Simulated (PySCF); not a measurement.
Bi(Br)2(Me), CH3BiBr2, SMILES [CH3][Bi]([Br])[Br] (B3LYP/def2-SVP optimised geometry):

```
7

Bi    -0.719    -1.333     0.000
Br    -1.287    -1.565    -2.582
Br     1.935    -1.333     0.000
C     -0.879     0.951     0.000
H     -1.935     1.228    -0.136
H     -0.272     1.333    -0.831
H     -0.496     1.327     0.960
```

Level of theory: B3LYP/def2-TZVP, def2 effective core potentials past Kr (PySCF).

Q: What are the frontier orbital energies and the dipole moment?

A: HOMO-2 -7.96 eV, HOMO-1 -7.83 eV, HOMO -7.35 eV, LUMO -2.67 eV, LUMO+1 -2.15 eV; dipole moment 3.94 D.

On the same geometry PBE/def2-TZVP, def2 effective core potentials past Kr (PySCF 2.14.0) gives HOMO-2 -6.95 eV, HOMO-1 -6.87 eV, HOMO -6.46 eV, LUMO -3.12 eV, LUMO+1 -2.62 eV; dipole moment 3.72 D.
